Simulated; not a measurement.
Values are calculated unless marked as measured or tabulated.
Bh3+, configuration [Hg] 5f14 6p5.75 6d4 7p0.25 (fractional occupations, a model configuration). Level of theory: non-relativistic Kohn-Sham, BLYP, spin-polarised, spherical densities, point nucleus; open shells are filled with parallel spins first (spin-orbit coupling, left out, can overturn this in heavy ions); relativity is left out, which matters for an element this heavy (a radial shooting solver on a logarithmic mesh with Libxc functionals).

X-ray form factor f0, the Fourier transform of the density (f0(0) = 104):

sin(theta)/lambda (1/angstrom),f0 (electrons)
0.05,102.981
0.1,100.153
0.15,96.058
0.2,91.278
0.25,86.279
0.3,81.368
0.4,72.412
0.5,64.819
0.6,58.401
0.8,48.232
1,40.872
1.25,34.445
1.5,29.590
2,21.612

The calculation behind this needed 0.39 s of wall time on one thread (processor not recorded).
